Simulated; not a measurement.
Reactions of CH9NSi2, SMILES `CN[SiH2][SiH3]`.

Program: an electronic-structure code. Geometries: PBE0-D4/def2-TZVP. ΔE: electronic, gas phase. CCSD(T)/CBS is the MP2 limit (def2-TZVPP, def2-QZVPP) plus CCSD(T) − MP2 in def2-TZVPP, frozen cores. This one scheme is used for every species. Functionals use def2-TZVPP. Open shells (•) are unrestricted, without spin–orbit coupling. For Ge outer-core shells are correlated without core-valence functions, which leaves a few kJ/mol of doubt a bond. Scalar relativity is left out up to krypton. Each species was taken in one conformer, which may not be the lowest.

```tsv
reaction	CCSD(T)/CBS(def2) (kcal/mol)
`CN[SiH2][SiH3]` + `[OH][Ge][Cl]` → `[SiH3][O][Ge][Cl]` + `CN[SiH3]`	-23.9
`CN[SiH2][SiH3]` + `O[SiH](F)[NH][GeH3]` → `C[N]([GeH3])[SiH](O)F` + `N[SiH2][SiH3]`	?
`CN[SiH2][SiH3]` + H–F → `CN[SiH2]F` + SiH₄	?
`CN[SiH2][SiH3]` + `[NH2][GeH3]` → `[SiH3][SiH2][NH][GeH3]` + CH₃NH₂	-3.2
`CN[SiH2][SiH3]` + `BN` → `BN[SiH2]NC` + SiH₄	-15.6
`CN[SiH2][SiH3]` + `C=N` → `C=N[SiH2]NC` + SiH₄	-13.2
`CN[SiH2][SiH3]` → `C[NH]`• + `[SiH2][SiH3]`•	?
`CN[SiH2][SiH3]` + `N[SiH](O)Cl` → `N[SiH](Cl)O[SiH3]` + `CN[SiH3]`	-25.4
`CN[SiH2][SiH3]` + `FBS` → `FB(S)[SiH2][SiH3]` + CH₃NH₂	12.6
```

(1) Fill in the missing values. (Estimate.)

Largest T1 diagnostic: 0.015, for `[SiH2][SiH3]`•.

Results:

(1) The calculation gave: `CN[SiH2][SiH3]` + `O[SiH](F)[NH][GeH3]` → `C[N]([GeH3])[SiH](O)F` + `N[SiH2][SiH3]`: -0.5 kcal/mol; `CN[SiH2][SiH3]` + H–F → `CN[SiH2]F` + SiH₄: -38.8 kcal/mol; `CN[SiH2][SiH3]` → `C[NH]`• + `[SiH2][SiH3]`•: +97.0 kcal/mol.

Wall-clock times of runs on species here (2 to 14 atoms): PBE0-D4/def2-TZVPP single point (23 runs), 0.15 to 12 s each on 2 to 4 threads, plus one NVIDIA H100 GPU for 2 of the runs; PBE0-D4/def2-TZVP vibrational analysis (19 runs), 1.2 s to 3.2 min each on 2 to 4 threads, plus one NVIDIA H100 GPU for 2 of the runs. They ran on various AMD EPYC and Arm Neoverse processors (where recorded). Some hosts and some GPUs were shared, and the program was a development build.
